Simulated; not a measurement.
trans-PtMe(PMe3)2Cl (C7H21ClP2Pt). Total charge 0; triplet. Geometry PBE0-D4/def2-SVP; atoms count from 1.

```xyz
32

Pt    0.145   -0.077    0.099
C     0.661   -1.148   -1.735
H     1.660   -0.851   -2.089
H    -0.097   -0.880   -2.487
H     0.653   -2.235   -1.561
P    -1.329   -1.667    0.932
C    -0.643   -3.139    1.774
C    -2.559   -0.996    2.102
C    -2.368   -2.362   -0.398
H    -1.437   -3.843    2.067
H    -0.088   -2.822    2.668
H     0.058   -3.647    1.095
H    -2.051   -0.663    3.018
H    -3.014   -0.120    1.617
H    -3.335   -1.737    2.353
H    -2.849   -1.514   -0.906
H    -1.730   -2.883   -1.127
H    -3.127   -3.055   -0.005
Cl   -1.840    1.173   -0.748
P     1.410    1.825   -0.323
C     0.836    3.309    0.573
C     3.211    1.764   -0.011
C     1.281    2.328   -2.072
H     1.355    4.220    0.234
H     0.991    3.169    1.652
H    -0.244    3.395    0.383
H     3.391    1.577    1.058
H     3.647    0.932   -0.583
H     3.704    2.704   -0.305
H     1.696    1.538   -2.713
H     0.209    2.428   -2.298
H     1.804    3.277   -2.264
```

In the def2 sets Pt takes a core potential; there is no spin–orbit coupling. The name describes the singlet; other states may take another shape. At PBE0-D4/def2-SVP a singlet of charge 0 lies 2.45 eV below the triplet, each at its own geometry.

(1) Estimate the Mulliken populations of the heavy atoms from the PBE0/def2-SVP orbitals of the program.

(2) Where does the spin sit?

(3) And the Mayer bond orders between heavy atoms (over 0.3)?

Results:

(1) 
```csv
atom,charge (e),spin (α − β),d electrons
Pt1,0.07,1.03,8.70
C2,-0.39,0.47,–
P6,0.04,0.10,–
C7,-0.18,0.00,–
C8,-0.17,0.00,–
C9,-0.17,0.00,–
Cl19,-0.39,0.31,–
P20,0.04,0.10,–
C21,-0.17,0.00,–
C22,-0.18,0.00,–
C23,-0.17,0.00,–
```
Mulliken values depend strongly on the basis.

(2) Summed by element: Pt 1.03, C 0.46, H -0.01, P 0.21, Cl 0.31, of 2 unpaired in all. Largest on single atoms: Pt1 1.03, C2 0.47, Cl19 0.31.

(3) Pt1–C2 0.73 (2.19 Å); Pt1–P6 0.68 (2.32 Å); Pt1–Cl19 0.69 (2.49 Å); Pt1–P20 0.68 (2.32 Å); P6–C7 1.00 (1.83 Å); P6–C8 1.01 (1.83 Å); P6–C9 1.02 (1.82 Å); P20–C21 1.01 (1.83 Å); P20–C22 1.00 (1.83 Å); P20–C23 1.02 (1.82 Å).
